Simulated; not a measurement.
Pu, 94 electrons, occupied as [Rn] 5f6 7s2 (the NIST ground configuration).

Method: scalar-relativistic Kohn-Sham, PBEsol, spin-polarised, spherical densities, finite nucleus; open shells are filled with parallel spins first (spin-orbit coupling, left out, can overturn this in heavy ions); Fermi nuclear charge, rms radius 5.8948 fm; computed with a radial shooting solver on a logarithmic mesh with Libxc functionals.

Energy parts (eV):
total: -803885.07
kinetic: 952544.30
electron-nucleus: -2041901.82
Hartree: 298636.07
exchange-correlation: -13163.62

Orbitals (lengths in bohr, moments of r in powers of bohr):
| orbital | occ. | eigenvalue (eV) | <r^2> |
|---|---|---|---|
| 1s down | 1 | -122134.9 | 0.0002465 |
| 1s up | 1 | -122134.9 | 0.0002465 |
| 2s up | 1 | -23026.71 | 0.003671 |
| 2s down | 1 | -23026.69 | 0.003671 |
| 2p up | 3 | -19001.98 | 0.003317 |
| 2p down | 3 | -19001.96 | 0.003317 |
| 3s up | 1 | -5853.133 | 0.02351 |
| 3s down | 1 | -5852.575 | 0.02351 |
| 3p up | 3 | -4741.131 | 0.02541 |
| 3p down | 3 | -4740.550 | 0.02540 |
| 3d up | 5 | -3803.939 | 0.02119 |
| 3d down | 5 | -3803.481 | 0.02119 |
| 4s up | 1 | -1508.094 | 0.1080 |
| 4s down | 1 | -1507.712 | 0.1080 |
| 4p up | 3 | -1144.891 | 0.1267 |
| 4p down | 3 | -1144.560 | 0.1267 |
| 4d up | 5 | -789.1717 | 0.1379 |
| 4d down | 5 | -788.8085 | 0.1378 |
| 4f up | 7 | -416.1371 | 0.1354 |
| 4f down | 7 | -415.5822 | 0.1353 |
| 5s up | 1 | -336.8661 | 0.4579 |
| 5s down | 1 | -335.0215 | 0.4559 |
| 5p up | 3 | -223.4475 | 0.5848 |
| 5p down | 3 | -221.0271 | 0.5815 |
| 5d up | 5 | -106.7452 | 0.8109 |
| 5d down | 5 | -103.7394 | 0.8058 |
| 6s up | 1 | -49.9867 | 2.234 |
| 6s down | 1 | -46.8237 | 2.275 |
| 6p up | 3 | -23.2395 | 3.524 |
| 6p down | 3 | -20.8162 | 3.679 |
| 7s up | 1 | -4.0320 | 18.57 |
| 7s down | 1 | -3.5992 | 20.46 |
| 5f up | 6 | -2.9666 | 2.549 |

The highest occupied level is 5f up at -2.967 eV. Spin moment in Bohr magnetons: 6. The spin density at the nucleus is 4.40 e/bohr^3 (1s 0.09, 2s -2.02, 3s -13.23, 4s 11.87, 5s -56.33, 6s 41.95, 7s 22.06). Summed over all electrons, <r^2> = 97.62 bohr^2, which gives a Langevin (diamagnetic) susceptibility term of -77.3 x 10^-6 cm^3/mol. For comparison, the ionisation energy in NIST's Atomic Spectra Database is 6.026 eV (measured). In exact Kohn-Sham theory the highest level is minus the ionisation energy, but local and semilocal functionals leave it too shallow, through self-interaction and a potential that decays too fast; potentials with the right tail come closer. The density falls to 0.001 e/bohr^3 at r = 5.23 bohr.

The run behind this needed 0.34 s of wall time on one thread (processor not recorded).
